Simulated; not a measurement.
The gradient vanishes at this geometry of [AlH2]+ (point group D∞h).

```xyz
3

Al     0.0000     0.0000    -0.0001
H      0.2449    -1.5303     0.0860
H     -0.2449     1.5303    -0.0859
```
Charge +1, spin multiplicity 1.

**Question.** A frequency calculation with frozen-core full CI/cc-pVTZ, restricted follows. What does it show?

**Answer.** Minimum. Harmonic wavenumbers (cm⁻¹): 576, 576, 2030, 2124. No other multiplicity that converged ends lower. Full CI is exact only within this basis and frozen core, and gives the lowest state of the symmetry of its starting determinant.
